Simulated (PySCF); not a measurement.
A PySCF script (with the pyscf-properties extension) for the NMR shieldings of SMILES C1C(CF)=C[S@](=O)C1, C5H7FOS, on a GFN2-xTB geometry:

```python
import basis_set_exchange as bse
import numpy as np
from pyscf import gto, dft
from pyscf.prop import nmr

atoms = """
O    -2.189482    1.559462    1.148049
S    -1.655367    1.472688   -0.211680
C     0.146061    1.355832   -0.016283
C     0.597591    0.117155    0.077484
C     2.019874   -0.281096    0.322277
F     2.847464    0.806800    0.391152
C    -0.435368   -0.967245   -0.049846
C    -1.652203   -0.327036   -0.698576
H     0.725874    2.252820    0.092638
H     2.393951   -0.915038   -0.491810
H     2.114382   -0.817784    1.274733
H    -0.062163   -1.811187   -0.633459
H    -0.685737   -1.334762    0.949687
H    -2.594915   -0.771565   -0.392050
H    -1.574375   -0.331056   -1.784228
"""
names = dict.fromkeys(["O", "S", "C", "F", "H"], "pcSseg-1")
basis = {el: gto.basis.parse(bse.get_basis(n, elements=[el], fmt="nwchem")) for el, n in names.items()}
mol = gto.M(atom=atoms, basis=basis, charge=0, verbose=0)
mf = dft.RKS(mol, xc="PBE0")
mf.grids.level = 2
mf.grids.alignment = dft.numint.BLKSIZE   # the property module wants whole blocks of grid points
mf.conv_tol = 1e-9
mf.kernel()

calc = nmr.RKS(mf)   # GIAO
C = mf.mo_coeff
Co = C[:, mf.mo_occ > 0]
resp = mf.gen_response(singlet=True, hermi=2)
def vind(x):   # induced exchange potential for any number of trial vectors
    d = np.einsum("pi,xij,qj->xpq", C, 2 * x.reshape(-1, C.shape[1], Co.shape[1]), Co, optimize=True)
    return np.einsum("xpq,pi,qj->xij", resp(d - d.transpose(0, 2, 1)), C, Co, optimize=True).ravel()
mo1, _ = nmr.rhf.solve_mo1(calc, with_cphf=vind)
sigma = calc.kernel(mo1)
for i, s in enumerate(sigma):   # ppm
    w = np.linalg.eigvalsh((s + s.T) / 2)
    print("%2d %-2s iso %8.1f  s11 %8.1f  s22 %8.1f  s33 %8.1f" % (i, mol.atom_pure_symbol(i), w.mean(), *w))
```

Problem. Give the expected output.

Solution. 
```
 0 O  iso    247.8  s11    -13.7  s22    256.4  s33    500.6
 1 S  iso    117.4  s11    -38.1  s22    110.4  s33    279.9
 2 C  iso     45.8  s11    -46.9  s22     54.1  s33    130.1
 3 C  iso     26.8  s11    -70.9  s22     33.1  s33    118.2
 4 C  iso    101.4  s11     71.2  s22     81.3  s33    151.6
 5 F  iso    424.3  s11    404.1  s22    408.0  s33    460.8
 6 C  iso    151.8  s11    121.3  s22    154.2  s33    179.8
 7 C  iso    129.3  s11     97.1  s22    124.8  s33    166.1
 8 H  iso     24.7  s11     23.0  s22     23.4  s33     27.6
 9 H  iso     26.3  s11     21.6  s22     27.6  s33     29.8
10 H  iso     26.1  s11     21.6  s22     27.3  s33     29.4
11 H  iso     29.4  s11     24.5  s22     28.7  s33     35.0
12 H  iso     28.1  s11     24.4  s22     26.4  s33     33.6
13 H  iso     28.9  s11     25.5  s22     27.2  s33     34.1
14 H  iso     29.4  s11     25.1  s22     28.2  s33     34.8
```

These numbers come from an equivalent density-fitted implementation of the same equations, which agrees with the script to about 0.01 ppm for H and up to a few tenths of a ppm for heavy atoms, so last digits may differ.

Problem. Turn these shieldings into chemical shifts. Shifts are taken against calculated references (same method and geometry level): 17O (336.08 ppm) against H2O; 33S (503.73 ppm) against CS2; TMS for 13C (186.93 ppm) and 1H (31.72 ppm); 19F (170.95 ppm) against CFCl3.

Solution. Averaging equivalent atoms: O 0: 88.3; S 1: 386; C 3: 160.1; C 2: 141.2; C 4: 85.6; C 7: 57.6; C 6: 35.2; F 5: -253.4; H 8: 7.06; H 10: 5.58; H 9: 5.40; H 12: 3.57; H 13: 2.79; H 14: 2.34; H 11: 2.32 ppm. Unscaled 19F shifts against computed CFCl3 carry errors that often reach 10 to 50 ppm. Experimental scales use liquid or dissolved standards, which lie at an offset from isolated H2O (liquid H2O: subtract about 36 ppm).

Size and cost of the density-fitted run: 178 basis functions, 24 s wall time on 1 thread of an Arm Neoverse V1, shared host; peak memory 0.81 GiB.
